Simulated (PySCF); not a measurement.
O₄Os, triplet (typed; the unrestricted solution is spin-contaminated), at a GFN2-xTB geometry (such geometries of metal compounds can be far from the true shape) (the triplet is an excited spin state: the ground state of OsO₄ is a closed-shell singlet) (core potentials on Os).

The PySCF input:
```python
from pyscf import gto, scf

mol = gto.M(
    atom='''
Os   -0.00000000   -0.00000000   -0.00000000
O     1.25562739    0.85403793   -0.68566191
O     0.90693264   -1.04343838    0.92995844
O    -1.13864707   -1.09252818   -0.53476929
O    -1.02391295    1.28192863    0.29047276
''',
    basis='def2-svp',
    ecp={'Os': 'def2-svp'},
    spin=2,
    verbose=4,
)

mf = scf.UHF(mol)
mf.kernel()
```

Q: What does this run give for the Mulliken (on the basis functions themselves) charges in atom order, <S^2>, HOMO energy?

A: 
The Mulliken (on the basis functions themselves) charges in atom order is Os1 1.67, O2 -0.42, O3 -0.42, O4 -0.42, O5 -0.42 and the <S^2> is 2.296. The HOMO energy comes out as -10.99 eV.

These values belong to the state on which the SCF converged, which isn't shown to be the lowest triplet. They don't describe ground-state OsO₄, a closed-shell singlet.
